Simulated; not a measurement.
Geometry optimisation, RHF/def2-SVP.

input.yaml

```yaml
crystal:
  periodic: [false, false, false]
  atoms:
    - { symbol: Hf, position_ang: [0.0, 0.0, 0.0] }
    - { symbol: Cl, position_ang: [0.0, 0.0, 2.87] }
    - { symbol: Cl, position_ang: [2.3764, 0.0, -0.8392] }
    - { symbol: F, position_ang: [-0.9326, 1.6157, -0.6593] }
    - { symbol: F, position_ang: [-0.9326, -1.6157, -0.6593] }
    - { symbol: "N", position_ang: [1.3164, 1.9852, 0.7915] }
    - { symbol: H, position_ang: [2.1729, 1.8447, 1.3999] }
    - { symbol: Si, position_ang: [0.8002, 3.6657, 0.3207] }
    - { symbol: H, position_ang: [0.2091, 3.6381, -1.014] }
    - { symbol: H, position_ang: [-0.1852, 4.1591, 1.2785] }
    - { symbol: H, position_ang: [1.9619, 4.55, 0.3195] }
    - { symbol: H, position_ang: [0.8964, 1.3518, 2.0511] }
basis:
  gaussian: { orbitals: def2-SVP }
hamiltonian:
  xc: hf
relax:
  f_tol: 0.15
  max_steps: 25
  restrain:
    - { distance: [0, 5], at: 2.21, k: 30.0 }
    - { distance: [11, 1], at: 1.37, k: 30.0 }
    - { distance: [0, 1], at: 3.72, k: 30.0 }
    - { distance: [11, 5], at: 2.26, k: 30.0 }
```

Run as:

```bash
$ dft run input.yaml --threads 4 --pin off --max-ram 5120MiB --backend cpu --events-out ev --progress --plain --runs-dir out
```

Task: Where does it end, and by what steps?

Result: It did not converge within its limit. The restraints hold the end off the free minimum; the threshold counts their pulls, which the force column leaves out. Restrained pairs: Hf1–N6 (2.51 → 2.16 Å), Cl2–H12 (1.82 → 1.33 Å), Hf1–Cl2 (2.87 → 3.72 Å), N6–H12 (1.47 → 2.26 Å). After 24 steps the energy has fallen by 2.852 eV (the restraints' own energy left out); F4 moved furthest, 2.04 Å.

```csv
step,energy less start (eV),largest force component (eV/Å),accepted
0,0.0000,5.896,yes
1,0.5943,4.213,yes
2,0.4191,3.422,yes
3,-0.4929,1.913,yes
4,-1.4280,1.279,yes
5,-1.9005,1.160,yes
6,-2.1847,1.450,yes
7,-2.4192,1.360,yes
8,-2.5781,1.326,yes
9,-2.6550,1.397,yes
10,-2.6795,1.323,yes
11,-2.5722,2.409,no
12,-2.6919,1.386,yes
13,-2.6949,1.511,yes
14,-2.7027,1.652,yes
15,-2.7233,1.610,yes
16,-2.7227,1.508,yes
17,-2.7946,1.298,yes
18,-2.7990,1.280,yes
19,-2.7967,1.582,yes
20,-2.7148,2.027,no
21,-2.8250,1.435,yes
22,-2.8389,1.384,yes
23,-2.8454,1.433,yes
24,-2.8523,1.432,yes
```

```xyz
12
Properties=species:S:1:pos:R:3
Hf 0.443 0.400 -0.598
Cl 0.657 -0.179 3.072
Cl 2.117 -1.284 -0.775
F 0.107 1.098 -2.337
F -1.259 -0.220 0.009
N 1.130 2.058 0.601
H 2.043 1.951 1.021
Si 0.583 3.718 0.585
H -0.630 3.778 -0.297
H 0.204 4.184 1.954
H 1.640 4.637 0.054
H 0.648 1.052 2.570
```

Run time: 78 s on 4 threads of Intel(R) Xeon(R) Platinum 8488C (Sapphire Rapids) (shared host), peak memory 0.49 GiB.
